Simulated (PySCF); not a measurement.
Bonds: Ga1-S2 2.505 Å, S2-C3 1.803 Å, S2-C4 1.803 Å. Ga1 carries H11, H12, H13; C3 carries H5, H6, H7; C4 carries H8, H9, H10.

Geometry: PBE0-D3(BJ)/def2-SVP; GIAO shifts from PySCF 2.14, gas phase, non-relativistic, averaged over equivalent atoms.

At PBE/pcSseg-1 (pcSseg-2 on Ga) (166 basis functions, 66 s wall time on 1 thread of an Intel Xeon, shared host):
```json
{"atoms": "Ga1", "δ (ppm)": "318.6"}
{"atoms": "S2", "δ (ppm)": "-55.0"}
{"atoms": "C3/C4", "δ (ppm)": "27.1"}
{"atoms": "H11/H12/H13", "δ (ppm)": "4.49"}
{"atoms": "H5/H6/H7/H8/H9/H10", "δ (ppm)": "2.13"}
```

References, each an isolated molecule treated in the same way: 71Ga (σ = 1747.17 ppm) against [Ga(H2O)6]3+; 33S (σ = 490.84 ppm) against CS2; TMS for 13C (σ = 180.03 ppm), 1H (σ = 31.20 ppm).

Task: Predict the values at PBE0/pcSseg-1 (pcSseg-2 on Ga) on the same geometry.

Result: 
| atoms | δ at PBE0/pcSseg-1 (pcSseg-2 on Ga) | change |
| --- | --- | --- |
| Ga1 | 320.7 | +2.1 |
| S2 | -86.4 | -31.4 |
| C3/C4 | 25.3 | -1.8 |
| H11/H12/H13 | 4.30 | -0.19 |
| H5/H6/H7/H8/H9/H10 | 2.11 | -0.02 |

Shifts are taken against calculated references (same method and geometry level): [Ga(H2O)6]3+ for 71Ga (1817.03 ppm); CS2 for 33S (495.66 ppm); TMS for 13C (184.41 ppm) and 1H (31.27 ppm).

The largest change is at S2 (sulfur bonded to 2 C, Ga). Cost: 166 basis functions, 70 s wall time on 1 thread of an Intel Xeon, shared host.

Relativistic effects, spin–orbit coupling among them, are left out; they matter for Ga and for the light atoms bonded to it.
